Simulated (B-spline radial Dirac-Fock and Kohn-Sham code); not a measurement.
## No²⁺: non-radiative channels of the 3d3/2 vacancy

System: nobelium as No²⁺, configuration [Rn] 5f14.

Input file task.json (cfg lists n, l and occupation; rrms is the nuclear radius in fm):

```json
{"items": [{
  "Z": 102,
  "q": 2,
  "cfg": [[1, 0, 2], [2, 0, 2], [2, 1, 6], [3, 0, 2], [3, 1, 6], [3, 2, 10], [4, 0, 2], [4, 1, 6], [4, 2, 10], [4, 3, 14], [5, 0, 2], [5, 1, 6], [5, 2, 10], [5, 3, 14], [6, 0, 2], [6, 1, 6]],
  "A": 259,
  "rrms": 5.8989,
  "do": ["binding", "quiet", "decay"],
  "holes": ["K", "L1", "L2", "L3", "M1", "M2", "M3", "M4", "M5", "N1", "N2", "N3", "N4", "N5", "N6", "N7"]
}]}
```

Launch: `python xray_run.py task.json out`

The computed values come from a radial atomic solver: independent-particle rates on relativistic LDA orbitals of the hole state (multipoles up to L = 3, Coulomb Auger matrix elements, transition energies from Dirac-Fock). Kinetic energies are configuration averages from the vacuum level; the two-hole energies are estimated from single-hole states.

```tsv
transition	kinetic energy (eV)	width (meV)	share (%)
M4-M5O4	75.73	210	4.4
M4-M5O6	241.1	242	5.1
M4-N1N4	1719.2	123	2.6
M4-N2N4	1932.1	111	2.3
M4-N1N6	2219.7	84.4	1.8
M4-N3N4	2350.2	201	4.2
M4-N2N6	2429.3	75.2	1.6
M4-N2N7	2447.5	46.5	1.0
M4-N4N4	2674.5	191	4.0
M4-N4N5	2748.2	367	7.7
M4-N4N6	3179.8	241	5.0
M4-N4N7	3196.2	279	5.8
M4-N5N6	3250.7	295	6.2
M4-N4O3	3541.8	50.5	1.1
M4-N4O4	3673.4	68.0	1.4
M4-N6N6	3678.8	293	6.1
M4-N4O5	3689.5	77.0	1.6
M4-N6N7	3697.8	832	17.4
M4-N5O4	3746.7	51.3	1.1
M4-N6O4	4176.1	37.2	0.8
M4-N6O5	4192.6	58.1	1.2
M4-N6O6	4340.9	60.7	1.3
M4-N6O7	4343.0	92.1	1.9
M4-N7O6	4360.7	73.5	1.5
```

The listed channels hold 87 % of the non-radiative rate. Summed by principal shells, of 4.78 eV in all: MNN 68.1 %, MNO 19.0 %, MMO 10.6 %, MOO 1.4 %, MNP 0.6 %.
